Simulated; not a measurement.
CH3BNSi, SMILES `[C-]#[N+][B-][SiH3]` (lower triplet) (charge -1, multiplicity 3). This triplet lies 0.71 eV below the relaxed singlet at the level frozen-core SC-NEVPT2@CASSCF(6e,6o)/aug-cc-pVTZ.

Cartesian coordinates (Å):
```xyz
7

C      3.1202    -0.7806     0.3606
N      1.9995    -0.4450     0.5745
B      0.7005    -0.0414     0.8966
Si    -1.0105     0.2391     0.0529
H     -1.6673    -0.9559    -0.6089
H     -2.0547     0.7015     1.0296
H     -1.0878     1.2822    -1.0442
```
Charge -1, spin multiplicity 3.

**Question.** Give the natural occupations of the active orbitals, the CASSCF energy and the corrected energy for frozen-core SC-NEVPT2@CASSCF(6e,6o)/aug-cc-pVTZ // PBE0-D3(BJ)/def2-TZVPD.

**Answer.** 
The natural occupations is 1.95, 1.94, 1.00, 1.00, 0.06, 0.06, the CASSCF energy comes out as -407.7460 Ha and the corrected energy comes out as -408.2202 Ha.
